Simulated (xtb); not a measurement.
Input for xtb:
```
$ xtb mol.xyz --gfn 2 --chrg 1 --opt vtight --json

# file mol.xyz
2

C     -0.01331058     0.03238933    -0.55778608
N      0.01537250    -0.02337034     0.58175084
```

Task: What does this run give for the HOMO-LUMO gap, total energy at the end of the optimisation?

Result: 
The HOMO-LUMO gap is 3.28 eV and the total energy at the end of the optimisation comes out as -8.508462 Ry.
